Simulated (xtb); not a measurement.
A geometry relaxed with GFN2-xTB in xtb 6.7.1, charge 0, multiplicity 1:

```xyz
4

In     0.0000     0.0000     0.0000
H     -1.3782    -1.0256    -0.0477
H     -0.1996     1.7067     0.0321
H      1.5778    -0.6811     0.0156
```

**Question.** Write the SMILES and the bond lengths and angles.

**Answer.** `[InH3]`
Bonds (Å): In1–H2 1.719, In1–H3 1.719, In1–H4 1.719. Angles (°): H2–In1–H3 120.0, H2–In1–H4 120.0, H3–In1–H4 120.0.
